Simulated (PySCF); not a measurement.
Compound: C₇H₁₆BOP.
SMILES with atom numbers: `[BH3-:1][P@+:2]1([C:3]([CH3:4])([CH3:5])[CH3:6])[CH:7]=[C:8]1[O:9][CH3:10]` (hydrogens: H11, H12, H13 on B1; H14, H15, H16 on C4; H17, H18, H19 on C5; H20, H21, H22 on C6; H23 on C7; H24, H25, H26 on C10)

Level of theory: PySCF, PBE0-D3(BJ)/def2-SVP geometry optimisation, gas phase.

Q: List the bond lengths, angles and torsions at this level.

A: 
```json
{"bond": "B1–P2", "length (Å)": "1.918"}
{"bond": "P2–C3", "length (Å)": "1.870"}
{"bond": "C3–C4, C3–C5, C3–C6", "length (Å)": "1.528"}
{"bond": "P2–C7", "length (Å)": "1.793"}
{"bond": "C7=C8", "length (Å)": "1.324"}
{"bond": "C8–O9", "length (Å)": "1.311"}
{"bond": "O9–C10", "length (Å)": "1.420"}
{"bond": "P2–C8", "length (Å)": "1.782"}
{"bond": "B1–H11, B1–H12, B1–H13", "length (Å)": "1.223"}
{"bond": "C4–H14 and 8 like bonds", "length (Å)": "1.101"}
{"bond": "C7–H23", "length (Å)": "1.088"}
{"bond": "C10–H24, C10–H25, C10–H26", "length (Å)": "1.100"}
```

Bonds in one row agree within 0.01 Å and their mean is given. A selection of angles:
```json
{"angle": "B1–P2–C3", "degrees": "117.8"}
{"angle": "B1–P2–C7", "degrees": "126.2"}
{"angle": "B1–P2–C8", "degrees": "124.4"}
{"angle": "C3–P2–C7", "degrees": "112.0"}
{"angle": "C3–P2–C8", "degrees": "111.8"}
{"angle": "C7–P2–C8", "degrees": "43.5"}
{"angle": "P2–C3–C4", "degrees": "106.8"}
{"angle": "P2–C3–C5", "degrees": "110.8"}
{"angle": "C4–C3–C5", "degrees": "110.6"}
{"angle": "C4–C3–C6", "degrees": "110.3"}
{"angle": "P2–C7–C8", "degrees": "67.8"}
{"angle": "C7–C8–O9", "degrees": "142.4"}
{"angle": "P2–C8–C7", "degrees": "68.7"}
{"angle": "P2–C8–O9", "degrees": "148.7"}
{"angle": "C8–O9–C10", "degrees": "116.0"}
```

Dihedral angles: B1–P2–C3–C4 -66° (synclinal); B1–P2–C7–C8 -104° (anticlinal); P2–C7–C8–O9 176° (antiperiplanar); C7–C8–O9–C10 -176° (antiperiplanar); B1–P2–C8–C7 109° (anticlinal).

B1 (four-coordinate boron) is distorted tetrahedral (angles from 104.2° to 114.5°). The 3-membered ring P2–C7–C8 has internal angles of 43.5° to 68.7°. O9 (ether oxygen) is bent (angle 116.0°). Of the pairs four or more bonds apart, C7···H17 is among the closest relative to their van der Waals radii: 2.80 Å, 97 % of the sum of Bondi's values. P2 (phosphorus bonded to B and 3 C) has angles from 43.5° to 126.2°. The 2 C–O bonds span 1.311 Å (C8–O9, drawn single) to 1.420 Å (O9–C10, drawn single), a spread of 0.109 Å. The 3 C–P bonds span 1.782 Å (P2–C8, drawn single) to 1.870 Å (P2–C3, drawn single), a spread of 0.088 Å.

Point group: C1 (no symmetry element, even within 0.4 Å). Not checked by PBE0-D3(BJ)/def2-SVP frequencies. One conformer, not necessarily the lowest.

Timing: the PBE0-D3(BJ)/def2-SVP geometry optimisation behind this (26 atoms in its input) took 9.2 min of wall time on one thread of Arm Neoverse N1, with a peak memory of 0.94 GiB. The host was shared, so the time is rough.
